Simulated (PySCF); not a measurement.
## inverted singlet-triplet and singlet-fission chromophores: computed trends

4 gas-phase species were relaxed and their properties computed with ωB97X-D3(BJ)/def2-SVP // PBE-D3(BJ)/def2-SVP (PySCF). The level after // gave the geometry. Delta-SCF ions had no search for a lower state. Excitations are Tamm–Dancoff values on a coarser integration grid. They lack the double excitations that can bring S1 below T1, so S1 above T1 in every row here doesn't rule out an inverted gap. The basis has no diffuse functions, so Rydberg states are missing or too high, and electron affinities come out too low.

Orbital energies are measured against the vacuum level. The ionisation energy is E(N − 1) − E(N) at the parent's geometry. The electron affinity is E(N) − E(N + 1) at the parent's geometry. Excitations are measured from the ground state at its geometry.

A: pentalene `C1=CC2=CC=CC2=C1` (14 atoms, charge 0, multiplicity 1)
B: azulene `c1ccc2cccc-2cc1` (18 atoms, charge 0, multiplicity 1)
C: calicene `C1=CC(=C2C=C2)C=C1` (14 atoms, charge 0, multiplicity 1)
D: sesquifulvalene `C1=CC=CC(=C2C=CC=C2)C=C1` (22 atoms, charge 0, multiplicity 1)

| species | HOMO (eV) | LUMO (eV) | HOMO–LUMO gap (eV) | vertical ionisation energy (Delta-SCF) (eV) | vertical electron affinity (Delta-SCF) (eV) | S1 excitation (TDA) (eV) | T1 excitation (TDA) (eV) |
|---|---|---|---|---|---|---|---|
| A | -7.82 | -0.83 | 6.99 | 7.66 | 0.99 | 1.88 | 0.91 |
| B | -7.59 | -0.25 | 7.35 | 7.31 | 0.51 | 2.55 | 2.06 |
| C | -7.79 | 1.08 | 8.87 | 7.40 | – | 4.44 | 2.83 |
| D | -7.42 | -0.44 | 6.97 | 7.07 | 0.76 | 2.90 | 1.65 |

The HOMO runs from -7.82 eV (A) to -7.42 eV (D), a spread of 0.40 eV. The LUMO runs from -0.83 eV (A) to 1.08 eV (C), a spread of 1.91 eV. The HOMO–LUMO gap runs from 6.97 eV (D) to 8.87 eV (C), a spread of 1.90 eV. The vertical ionisation energy (Delta-SCF) runs from 7.07 eV (D) to 7.66 eV (A), a spread of 0.59 eV. In this basis the anion of C lies above the neutral molecule in energy, which may change with diffuse functions, so no electron affinity is given for it. Among the other three, the vertical electron affinity (Delta-SCF) runs from 0.51 eV (B) to 0.99 eV (A), a spread of 0.48 eV. The vertical ionisation energy (Delta-SCF) plus ε(HOMO) averages -0.30 eV, a measure of how far orbital energies of this functional are from removal energies. The fundamental gap (ionisation energy minus electron affinity) exceeds the orbital gap by -0.51 eV on average over A, B and D and the S1 energy by 4.15 eV, the binding of the exciton in the lone species.

PBE-D3(BJ)/def2-SVP (PySCF) minus the first level at the same geometries, species by species (eV):

```tsv
species	HOMO–LUMO gap	S1 excitation (TDA)
A	-5.95	-0.44
B	-5.28	-0.19
C	-6.77	-2.32
D	-5.48	-1.36
```

The mean shift of the HOMO–LUMO gap is -5.87 eV. The mean shift of the S1 excitation (TDA) is -1.08 eV.

Limits: lone species in the gas phase, one start for each with no search for lower structures at the DFT level, no frequency check at the DFT level, no zero-point, thermal or spin–orbit terms unless named. A film or a solvent narrows the gap between ionisation and affinity. Members left out of the table because their bonds changed, their electronic state was unstable or doubtful, or their runs didn't finish: 1.

Codes: PySCF.
